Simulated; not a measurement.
Results of a calculation; reference values are marked as such.
La, configuration [Xe] 5d1 6s1 6d1 (not the ground configuration). Code: a radial shooting solver on a logarithmic mesh with Libxc functionals. Model: scalar-relativistic Kohn-Sham, SOGGA, spin-unpolarised, spherical densities, point nucleus.

X-ray form factor f0, the Fourier transform of the density (f0(0) = 57):

| sin(theta)/lambda (1/angstrom) | f0 (electrons) |
|---|---|
| 0.05 | 54.815 |
| 0.1 | 52.008 |
| 0.15 | 48.644 |
| 0.2 | 45.269 |
| 0.25 | 42.093 |
| 0.3 | 39.212 |
| 0.4 | 34.393 |
| 0.5 | 30.517 |
| 0.6 | 27.225 |
| 0.8 | 22.024 |
| 1 | 18.543 |
| 1.25 | 15.702 |
| 1.5 | 13.449 |
| 2 | 9.517 |

Run time: the run behind this needed 0.24 s (wall time) on one thread (processor not recorded).
